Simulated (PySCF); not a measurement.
Computed with B3LYP-D3(BJ)/def2-TZVP // TPSS-D3(BJ)/def2-SVP (PySCF). All species are isolated molecules in the gas phase. B3LYP has the VWN-RPA correlation part, as in Gaussian. 

Reference species: [Cu(NH3)(H)] (neutral, multiplicity 1).

The charge on the central atom (Mulliken) comes out as -0.34 e and the charge on the central atom (meta-Löwdin) is 0.17 e.

Changed species: [Cu(CNH)(CH3)] (L = CNH, X = CH3; the reference has L = NH3, X = H).

Question: Predict the effect on the charge on the central atom (Mulliken) and charge on the central atom (meta-Löwdin).

Answer: the charge on the central atom (Mulliken) increases by 0.28 e, to -0.06 e; the charge on the central atom (meta-Löwdin) rises by 0.30 e, to 0.47 e.
